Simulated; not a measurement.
# Molecular dynamics of F₃GeHO

Input file:

```yaml
crystal:
  periodic: [false, false, false]
  atoms:
    - { symbol: Ge, position_ang: [-0.017228, -0.005645, 0.03258] }
    - { symbol: O, position_ang: [0.008701, -0.025651, 1.787489] }
    - { symbol: H, position_ang: [-0.868987, -0.259464, 2.148449] }
    - { symbol: F, position_ang: [1.612846, 0.012935, -0.524102] }
    - { symbol: F, position_ang: [-0.815773, 1.384051, -0.620004] }
    - { symbol: F, position_ang: [-0.82746, -1.387626, -0.625511] }
basis:
  gaussian: { orbitals: def2-SVP }
hamiltonian:
  xc: pbe
md:
  timestep: 1.0
  n_steps: 100
  ensemble: nve
  temperature: 50.0
  initial_velocities: maxwell_boltzmann
  seed: 245097
```

Command:

```bash
$ dft run input.yaml --threads 1 --pin off --max-ram 2048MiB --backend cpu --events-out ev --progress --plain --runs-dir out
```

It starts from a relaxed structure.

Output, in part (one step line in 2, the closing report, with atoms numbered from 0):

```
md step     0: t =     0.00 fs  T =    50.0 K  F+E_penalty+E_count = -66702.16907659 eV  E_kin = 0.025852 eV  conserved = -66702.14322459 eV  (27 SCF iters)
md step     2: t =     2.00 fs  T =    44.3 K  F+E_penalty+E_count = -66702.16587947 eV  E_kin = 0.022927 eV  conserved = -66702.14295199 eV  (27 SCF iters)
md step     4: t =     4.00 fs  T =    42.0 K  F+E_penalty+E_count = -66702.16488404 eV  E_kin = 0.021690 eV  conserved = -66702.14319400 eV  (27 SCF iters)
md step     6: t =     6.00 fs  T =    31.4 K  F+E_penalty+E_count = -66702.15917167 eV  E_kin = 0.016218 eV  conserved = -66702.14295336 eV  (27 SCF iters)
md step     8: t =     8.00 fs  T =    26.8 K  F+E_penalty+E_count = -66702.15698352 eV  E_kin = 0.013881 eV  conserved = -66702.14310255 eV  (26 SCF iters)
md step    10: t =    10.00 fs  T =    20.9 K  F+E_penalty+E_count = -66702.15380542 eV  E_kin = 0.010813 eV  conserved = -66702.14299237 eV  (26 SCF iters)
md step    12: t =    12.00 fs  T =    20.5 K  F+E_penalty+E_count = -66702.15364928 eV  E_kin = 0.010603 eV  conserved = -66702.14304591 eV  (26 SCF iters)
md step    14: t =    14.00 fs  T =    22.7 K  F+E_penalty+E_count = -66702.15480305 eV  E_kin = 0.011737 eV  conserved = -66702.14306596 eV  (25 SCF iters)
md step    16: t =    16.00 fs  T =    25.1 K  F+E_penalty+E_count = -66702.15597234 eV  E_kin = 0.012980 eV  conserved = -66702.14299267 eV  (27 SCF iters)
md step    18: t =    18.00 fs  T =    31.0 K  F+E_penalty+E_count = -66702.15919069 eV  E_kin = 0.016017 eV  conserved = -66702.14317388 eV  (27 SCF iters)
md step    20: t =    20.00 fs  T =    29.6 K  F+E_penalty+E_count = -66702.15827455 eV  E_kin = 0.015309 eV  conserved = -66702.14296530 eV  (27 SCF iters)
md step    22: t =    22.00 fs  T =    31.3 K  F+E_penalty+E_count = -66702.15937390 eV  E_kin = 0.016172 eV  conserved = -66702.14320170 eV  (27 SCF iters)
md step    24: t =    24.00 fs  T =    23.5 K  F+E_penalty+E_count = -66702.15509135 eV  E_kin = 0.012150 eV  conserved = -66702.14294112 eV  (26 SCF iters)
md step    26: t =    26.00 fs  T =    21.6 K  F+E_penalty+E_count = -66702.15432708 eV  E_kin = 0.011152 eV  conserved = -66702.14317464 eV  (27 SCF iters)
md step    28: t =    28.00 fs  T =    13.1 K  F+E_penalty+E_count = -66702.14970484 eV  E_kin = 0.006769 eV  conserved = -66702.14293604 eV  (27 SCF iters)
md step    30: t =    30.00 fs  T =    12.0 K  F+E_penalty+E_count = -66702.14930318 eV  E_kin = 0.006179 eV  conserved = -66702.14312448 eV  (27 SCF iters)
md step    32: t =    32.00 fs  T =     8.5 K  F+E_penalty+E_count = -66702.14739937 eV  E_kin = 0.004405 eV  conserved = -66702.14299448 eV  (27 SCF iters)
md step    34: t =    34.00 fs  T =     9.4 K  F+E_penalty+E_count = -66702.14791781 eV  E_kin = 0.004875 eV  conserved = -66702.14304265 eV  (25 SCF iters)
md step    36: t =    36.00 fs  T =    11.6 K  F+E_penalty+E_count = -66702.14908524 eV  E_kin = 0.005992 eV  conserved = -66702.14309372 eV  (27 SCF iters)
md step    38: t =    38.00 fs  T =    12.2 K  F+E_penalty+E_count = -66702.14931419 eV  E_kin = 0.006323 eV  conserved = -66702.14299071 eV  (26 SCF iters)
md step    40: t =    40.00 fs  T =    16.4 K  F+E_penalty+E_count = -66702.15160781 eV  E_kin = 0.008463 eV  conserved = -66702.14314523 eV  (27 SCF iters)
md step    42: t =    42.00 fs  T =    15.4 K  F+E_penalty+E_count = -66702.15092030 eV  E_kin = 0.007980 eV  conserved = -66702.14294045 eV  (28 SCF iters)
md step    44: t =    44.00 fs  T =    21.0 K  F+E_penalty+E_count = -66702.15404862 eV  E_kin = 0.010858 eV  conserved = -66702.14319048 eV  (27 SCF iters)
md step    46: t =    46.00 fs  T =    19.4 K  F+E_penalty+E_count = -66702.15296987 eV  E_kin = 0.010053 eV  conserved = -66702.14291734 eV  (26 SCF iters)
md step    48: t =    48.00 fs  T =    25.2 K  F+E_penalty+E_count = -66702.15622504 eV  E_kin = 0.013036 eV  conserved = -66702.14318926 eV  (27 SCF iters)
md step    50: t =    50.00 fs  T =    23.9 K  F+E_penalty+E_count = -66702.15529757 eV  E_kin = 0.012343 eV  conserved = -66702.14295429 eV  (26 SCF iters)
md step    52: t =    52.00 fs  T =    27.9 K  F+E_penalty+E_count = -66702.15758278 eV  E_kin = 0.014445 eV  conserved = -66702.14313763 eV  (27 SCF iters)
md step    54: t =    54.00 fs  T =    27.0 K  F+E_penalty+E_count = -66702.15696507 eV  E_kin = 0.013950 eV  conserved = -66702.14301493 eV  (27 SCF iters)
md step    56: t =    56.00 fs  T =    27.8 K  F+E_penalty+E_count = -66702.15747404 eV  E_kin = 0.014387 eV  conserved = -66702.14308712 eV  (26 SCF iters)
md step    58: t =    58.00 fs  T =    27.0 K  F+E_penalty+E_count = -66702.15700641 eV  E_kin = 0.013939 eV  conserved = -66702.14306735 eV  (25 SCF iters)
md step    60: t =    60.00 fs  T =    25.4 K  F+E_penalty+E_count = -66702.15613300 eV  E_kin = 0.013142 eV  conserved = -66702.14299139 eV  (26 SCF iters)
md step    62: t =    62.00 fs  T =    27.9 K  F+E_penalty+E_count = -66702.15758672 eV  E_kin = 0.014445 eV  conserved = -66702.14314172 eV  (27 SCF iters)
md step    64: t =    64.00 fs  T =    26.9 K  F+E_penalty+E_count = -66702.15681573 eV  E_kin = 0.013885 eV  conserved = -66702.14293042 eV  (26 SCF iters)
md step    66: t =    66.00 fs  T =    33.3 K  F+E_penalty+E_count = -66702.16037380 eV  E_kin = 0.017198 eV  conserved = -66702.14317539 eV  (26 SCF iters)
md step    68: t =    68.00 fs  T =    33.4 K  F+E_penalty+E_count = -66702.16020254 eV  E_kin = 0.017269 eV  conserved = -66702.14293379 eV  (26 SCF iters)
md step    70: t =    70.00 fs  T =    40.2 K  F+E_penalty+E_count = -66702.16399595 eV  E_kin = 0.020805 eV  conserved = -66702.14319080 eV  (27 SCF iters)
md step    72: t =    72.00 fs  T =    38.7 K  F+E_penalty+E_count = -66702.16297268 eV  E_kin = 0.020006 eV  conserved = -66702.14296621 eV  (27 SCF iters)
md step    74: t =    74.00 fs  T =    40.5 K  F+E_penalty+E_count = -66702.16408417 eV  E_kin = 0.020916 eV  conserved = -66702.14316846 eV  (27 SCF iters)
md step    76: t =    76.00 fs  T =    35.1 K  F+E_penalty+E_count = -66702.16114906 eV  E_kin = 0.018138 eV  conserved = -66702.14301112 eV  (26 SCF iters)
md step    78: t =    78.00 fs  T =    31.5 K  F+E_penalty+E_count = -66702.15933466 eV  E_kin = 0.016267 eV  conserved = -66702.14306796 eV  (27 SCF iters)
md step    80: t =    80.00 fs  T =    27.0 K  F+E_penalty+E_count = -66702.15701290 eV  E_kin = 0.013939 eV  conserved = -66702.14307427 eV  (26 SCF iters)
md step    82: t =    82.00 fs  T =    22.4 K  F+E_penalty+E_count = -66702.15458415 eV  E_kin = 0.011596 eV  conserved = -66702.14298842 eV  (26 SCF iters)
md step    84: t =    84.00 fs  T =    22.8 K  F+E_penalty+E_count = -66702.15488980 eV  E_kin = 0.011773 eV  conserved = -66702.14311691 eV  (27 SCF iters)
md step    86: t =    86.00 fs  T =    20.7 K  F+E_penalty+E_count = -66702.15362875 eV  E_kin = 0.010692 eV  conserved = -66702.14293683 eV  (26 SCF iters)
md step    88: t =    88.00 fs  T =    26.0 K  F+E_penalty+E_count = -66702.15664704 eV  E_kin = 0.013464 eV  conserved = -66702.14318287 eV  (27 SCF iters)
md step    90: t =    90.00 fs  T =    24.7 K  F+E_penalty+E_count = -66702.15571658 eV  E_kin = 0.012787 eV  conserved = -66702.14292925 eV  (27 SCF iters)
md step    92: t =    92.00 fs  T =    29.3 K  F+E_penalty+E_count = -66702.15833632 eV  E_kin = 0.015134 eV  conserved = -66702.14320216 eV  (26 SCF iters)
md step    94: t =    94.00 fs  T =    25.0 K  F+E_penalty+E_count = -66702.15587025 eV  E_kin = 0.012912 eV  conserved = -66702.14295806 eV  (25 SCF iters)
md step    96: t =    96.00 fs  T =    25.5 K  F+E_penalty+E_count = -66702.15632754 eV  E_kin = 0.013181 eV  conserved = -66702.14314676 eV  (27 SCF iters)
md step    98: t =    98.00 fs  T =    20.4 K  F+E_penalty+E_count = -66702.15354892 eV  E_kin = 0.010551 eV  conserved = -66702.14299829 eV  (27 SCF iters)
md step   100: t =   100.00 fs  T =    18.8 K  F+E_penalty+E_count = -66702.15278959 eV  E_kin = 0.009717 eV  conserved = -66702.14307284 eV  (28 SCF iters)
Total energy: -66702.15281759 eV, -2451.2589037033 hartree
Atom 0 at    -0.009300    -0.020022     0.027762 Å, force    -0.346868     0.447067    -0.043301 eV/Å
Atom 1 at     0.002204    -0.019529     1.781115 Å, force     0.150187    -0.037810    -0.055765 eV/Å
Atom 2 at    -0.913845    -0.141503     2.084252 Å, force    -0.225106    -0.039323     0.251964 eV/Å
Atom 3 at     1.612541     0.051833    -0.516072 Å, force     0.289703    -0.143776    -0.139595 eV/Å
Atom 4 at    -0.807310     1.386392    -0.611921 Å, force     0.042004    -0.188802     0.035464 eV/Å
Atom 5 at    -0.858074    -1.385315    -0.614430 Å, force     0.090080    -0.037355    -0.048767 eV/Å
Dipole moment:    -0.275320    -0.089381     0.325871 e Å
```

The run went to its last step. The conserved energy stayed within 0.056 meV per atom of its start (net change 0.025 meV per atom), so the integration is sound. Over the second half the temperature averaged 0.56 of the 50 K drawn at the start: a run that starts near a minimum puts about half its kinetic energy into the potential. A run of 0.1 ps of so small a system gives no equilibrium averages.

The same pairs are bonded in the first frame and the last. Pairs count as bonded within 1.25 times the sum of covalent radii (0.12 Å more for H–H).

Last frame:

```xyz
6
Properties=species:S:1:pos:R:3
Ge -0.009 -0.020 0.028
O 0.002 -0.019 1.781
H -0.914 -0.141 2.084
F 1.613 0.052 -0.516
F -0.807 1.386 -0.612
F -0.858 -1.385 -0.614
```

The run took 4 min on 1 thread of Arm Neoverse V1 (shared host), peak memory 0.12 GiB.
